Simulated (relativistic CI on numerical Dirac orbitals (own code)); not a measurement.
Calculated at this level of theory: Dirac-Coulomb-Breit CI, orbitals from a KLI potential per configuration, a model potential for QED, unscaled Slater integrals (own radial code, finite nucleus).

CI space (outside the closed core [Ne]): 3s2.3p6.3d4, 3s2.3p5.3d5, 3s2.3p4.3d6, 3s.3p6.3d5, 3p6.3d6, 3s2.3p6.3d3.4s, 3s.3p5.3d6, 3s2.3p6.3d3.4p, 3s2.3p4.3d5.4s, 3s2.3p6.3d3.4d, 3s2.3p5.3d4.4s, 3s2.3p6.3d3.4f, 3s2.3p6.3d2.4s2, 3s2.3p4.3d5.4p, 3s2.3p5.3d4.4p, 3s2.3p6.3d2.4s.4p, 3s2.3p6.3d2.4s.4d, 3s2.3p6.3d3.5s, 3s2.3p5.3d3.4s2, 3s2.3p6.3d2.4p2, 3s2.3p6.3d3.5p, 3s2.3p6.3d2.4p.4d, 3s.3p6.3d4.4s, 3s2.3p5.3d3.4s.4p, 3s2.3p6.3d3.5d, 3s2.3p6.3d3.5g, 3p6.3d5.4s. Levels of other configurations are missing.

At this charge energies of transitions that change n are usually good to better than 1 %, and those within a shell (Δn = 0) to a few per cent.

Outline of the computed level scheme of Fl XCIII. Lowest level of each configuration: 3s2.3p6.3d4 3P_0 at 0.00 eV; 3s2.3p5.3d5 3F°_4 at 1084.00 eV.

Some strong electric-dipole decays among the lowest 45 levels: 3s2.3p5.3d5 3D°_1 → 3s2.3p6.3d4 3P_0 (1.2e+13 s⁻¹); 3s2.3p5.3d5 3G°_5 → 3s2.3p6.3d4 1G_4 (1.9e+12 s⁻¹); 3s2.3p5.3d5 3P°_2 → 3s2.3p6.3d4 5D_1 (1.8e+12 s⁻¹); 3s2.3p5.3d5 3F°_4 → 3s2.3p6.3d4 3F_3 (7.5e+11 s⁻¹); 3s2.3p5.3d5 3G°_5 → 3s2.3p6.3d4 1G_4 (6.3e+11 s⁻¹); 3s2.3p5.3d5 3D°_3 → 3s2.3p6.3d4 1D_2 (4.8e+11 s⁻¹); 3s2.3p5.3d5 3F°_2 → 3s2.3p6.3d4 5D_1 (3.4e+11 s⁻¹); 3s2.3p5.3d5 3F°_3 → 3s2.3p6.3d4 1D_2 (2.0e+11 s⁻¹).

LS names give the leading component of a level, which can be under half, so a name can repeat, a term be missing and a line seem to break the LS rules.

Time and hardware: the calculation behind this took 24 s of wall time on one thread (processor not recorded).
